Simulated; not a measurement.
Q: These are the eigenvalues of the occupied orbitals of an atom or ion with whole-number occupations (Ry). All-electron calculation, Dirac Kohn-Sham, BLYP, spin-unpolarised, spherical densities, finite nucleus; Fermi nuclear charge, rms radius of each element as measured or else 0.836 A^(1/3) + 0.57 fm. Program: a radial shooting solver on a logarithmic mesh with Libxc functionals.

| orbital | eigenvalue |
|---|---|
| 1s1/2 | -8554.038 |
| 2s1/2 | -1640.763 |
| 2p1/2 | -1585.935 |
| 2p3/2 | -1304.460 |
| 3s1/2 | -452.5151 |
| 3p1/2 | -427.2302 |
| 3p3/2 | -362.2203 |
| 3d3/2 | -321.6050 |
| 3d5/2 | -308.3821 |
| 4s1/2 | -152.2811 |
| 4p1/2 | -140.7868 |
| 4p3/2 | -123.5689 |
| 4d3/2 | -105.0835 |
| 4d5/2 | -101.8734 |
| 4f5/2 | -77.59435 |
| 4f7/2 | -76.73519 |
| 5s1/2 | -68.79322 |
| 5p1/2 | -63.96696 |
| 5p3/2 | -58.82292 |

Which element is it, and in what charge state? The configuration may be excited. Open shells, if any, fill j = l - 1/2 first.

A: Z = 92, uranium, charge +27: U27+ in [Kr] 4d10 4f14 5s2 5p3. The list shows which subshells hold electrons but not how many an open one holds; the 1s level, -4277 hartree, gives Z - s = 92.5 by -(Z - s)^2/2, which with screening and relativity narrows Z to a few neighbours, and the depths of the outer levels then fix element, charge and occupations together.

Time and hardware: the calculation behind this needed 0.12 s (wall time) on one thread (processor not recorded).
